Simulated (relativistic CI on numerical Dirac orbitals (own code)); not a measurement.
**Bk47+: computed level list**

Method of calculation: Dirac-Coulomb-Breit CI, KLI orbitals optimised for each configuration, model QED, unscaled Slater integrals (own radial code, finite nucleus).

Configurations in the expansion (outside the closed core [Ar] 3d10): 4s²4p⁶4d¹⁰4f⁴, 4s²4p⁶4d¹⁰4f³5s, 4s²4p⁵4d¹⁰4f⁵, 4s²4p⁶4d¹⁰4f²5s², 4s4p⁶4d¹⁰4f⁵, 4s²4p⁶4d¹⁰4f²5s5p, 4s²4p⁶4d¹⁰4f³5d, 4s²4p⁶4d¹⁰4f²5p², 4s²4p⁶4d⁹4f³5s², 4s²4p⁶4d¹⁰4f³6s. Levels of other configurations are missing.

| No. | Configuration | Term | J | E (cm⁻¹) | % | Next component (%) | Lifetime (s) |
| --- | --- | --- | --- | --- | --- | --- | --- |
| 41 | 4s²4p⁶4d¹⁰4f⁴ | ³H | 4 | 379944 | 25 | 22 ¹G | 9.50e-06 |
| 42 | 4s²4p⁶4d¹⁰4f⁴ | ³M | 10 | 388291 | 50 | 50 ¹N | 1.33e-03 |
| 43 | 4s²4p⁶4d¹⁰4f⁴ | ³H | 4 | 399976 | 39 | 26 ³F | 1.55e-05 |
| 44 | 4s²4p⁶4d¹⁰4f⁴ | ³K | 6 | 404569 | 39 | 36 ⁵G | 1.94e-05 |
| 45 | 4s²4p⁶4d¹⁰4f⁴ | ³H | 5 | 410553 | 30 | 27 ³I | 2.67e-05 |
| 46 | 4s²4p⁶4d¹⁰4f⁴ | ³H | 5 | 415590 | 32 | 18 ³I | 1.95e-05 |
| 47 | 4s²4p⁶4d¹⁰4f⁴ | ³G | 4 | 420481 | 54 | 19 ³H | 1.90e-05 |
| 48 | 4s²4p⁶4d¹⁰4f⁴ | ³G | 3 | 421266 | 42 | 29 ³F | 3.00e-05 |
| 49 | 4s²4p⁶4d¹⁰4f⁴ | ⁵D | 2 | 424196 | 37 | 28 ³F | 1.13e-05 |
| 50 | 4s²4p⁶4d¹⁰4f⁴ | ⁵D | 3 | 428814 | 33 | 31 ³F | 1.62e-05 |
| 51 | 4s²4p⁶4d¹⁰4f⁴ | ¹L | 8 | 432932 | 49 | 45 ³K | 5.44e-05 |
| 52 | 4s²4p⁶4d¹⁰4f⁴ | ³K | 7 | 438264 | 59 | 20 ⁵I | 8.76e-06 |
| 53 | 4s²4p⁶4d¹⁰4f⁴ | ⁵D | 0 | 439605 | 55 | 24 ¹S | 5.80e-06 |
| 54 | 4s²4p⁶4d¹⁰4f⁴ | ³K | 7 | 447662 | 53 | 23 ³I | 9.23e-06 |
| 55 | 4s²4p⁶4d¹⁰4f⁴ | ⁵I | 8 | 456949 | 43 | 26 ¹L | 7.69e-06 |
| 56 | 4s²4p⁶4d¹⁰4f⁴ | ³H | 5 | 464437 | 45 | 28 ³G | 2.02e-05 |
| 57 | 4s²4p⁶4d¹⁰4f⁴ | ³F | 3 | 465431 | 38 | 25 ³D | 1.21e-05 |
| 58 | 4s²4p⁶4d¹⁰4f⁴ | ¹I | 6 | 466909 | 39 | 30 ³I | 5.54e-05 |
| 59 | 4s²4p⁶4d¹⁰4f⁴ | ³G | 4 | 472320 | 33 | 23 ³F | 1.77e-05 |
| 60 | 4s²4p⁶4d¹⁰4f⁴ | ³P | 2 | 481926 | 41 | 24 ³D | 2.68e-05 |
| 61 | 4s²4p⁶4d¹⁰4f⁴ | ³P | 1 | 486751 | 51 | 35 ³D | 8.72e-06 |
| 62 | 4s²4p⁶4d¹⁰4f⁴ | ³G | 4 | 489520 | 48 | 20 ³H | 6.88e-06 |
| 63 | 4s²4p⁶4d¹⁰4f⁴ | ³L | 9 | 494440 | 72 | 28 ³M | 1.27e-05 |
| 64 | 4s²4p⁶4d¹⁰4f⁴ | ³F | 2 | 496545 | 41 | 27 ³P | 7.19e-06 |
| 65 | 4s²4p⁶4d¹⁰4f⁴ | ³H | 6 | 500890 | 53 | 25 ³I | 9.93e-06 |
| 66 | 4s²4p⁶4d¹⁰4f⁴ | ³I | 5 | 501559 | 28 | 18 ⁵F | 5.56e-06 |
| 67 | 4s²4p⁶4d¹⁰4f⁴ | ³D | 1 | 502500 | 52 | 31 ³P | 6.58e-06 |
| 68 | 4s²4p⁶4d¹⁰4f⁴ | ³F | 3 | 503844 | 41 | 36 ³D | 7.21e-06 |
| 69 | 4s²4p⁶4d¹⁰4f⁴ | ³H | 4 | 519468 | 32 | 22 ³F | 8.27e-06 |
| 70 | 4s²4p⁶4d¹⁰4f⁴ | ³I | 7 | 525685 | 48 | 41 ¹K | 1.15e-05 |
| 71 | 4s²4p⁶4d¹⁰4f⁴ | ¹N | 10 | 532367 | 50 | 50 ³M | 1.26e-05 |
| 72 | 4s²4p⁶4d¹⁰4f⁴ | ³F | 2 | 539442 | 37 | 28 ³P | 7.82e-06 |
| 73 | 4s²4p⁶4d¹⁰4f⁴ | ³H | 6 | 541845 | 52 | 18 ⁵G | 1.13e-05 |
| 74 | 4s²4p⁶4d¹⁰4f⁴ | ¹G | 4 | 542793 | 48 | 28 ³F | 9.49e-06 |
| 75 | 4s²4p⁶4d¹⁰4f⁴ | ⁵D | 4 | 548872 | 24 | 24 ³F | 9.91e-06 |
| 76 | 4s²4p⁶4d¹⁰4f⁴ | ³H | 5 | 554394 | 38 | 26 ³G | 6.17e-06 |
| 77 | 4s²4p⁶4d¹⁰4f⁴ | ³G | 3 | 555084 | 51 | 32 ³F | 5.00e-06 |
| 78 | 4s²4p⁶4d¹⁰4f⁴ | ³H | 6 | 555098 | 33 | 32 ¹I | 1.02e-05 |
| 79 | 4s²4p⁶4d¹⁰4f⁴ | ³G | 5 | 561238 | 53 | 30 ³H | 8.56e-06 |
| 80 | 4s²4p⁶4d¹⁰4f⁴ | ¹D | 2 | 561448 | 49 | 23 ³F | 1.02e-05 |
| 81 | 4s²4p⁶4d¹⁰4f⁴ | ¹I | 6 | 576781 | 40 | 39 ³H | 1.22e-05 |
| 82 | 4s²4p⁶4d¹⁰4f⁴ | ³F | 3 | 577823 | 37 | 24 ³G | 6.35e-06 |
| 83 | 4s²4p⁶4d¹⁰4f⁴ | ³K | 8 | 583291 | 49 | 47 ¹L | 1.16e-05 |
| 84 | 4s²4p⁶4d¹⁰4f⁴ | ³F | 4 | 585168 | 36 | 36 ¹G | 1.08e-05 |
| 85 | 4s²4p⁶4d¹⁰4f⁴ | ³I | 7 | 598602 | 61 | 28 ³K | 1.15e-05 |

Energies count from the lowest computed level; lifetimes are radiative, by E1, M1, E2, M2 decay to levels of this space only.

The mean weight of the leading LS term, summed over parents, in these 45 levels is 44 %, and that of the leading jj configuration (from the same eigenvectors) 80 %, so jj coupling describes them better and the LS labels are nominal.

At this charge energies of transitions that change n are usually good to better than 1 %, and those within a shell (Δn = 0) to a few per cent.

LS names give the leading component of a level, which can be under half, so a name can repeat, a term be missing and a line seem to break the LS rules.

The calculation behind this took 2.5 s of wall time on one thread (processor not recorded).
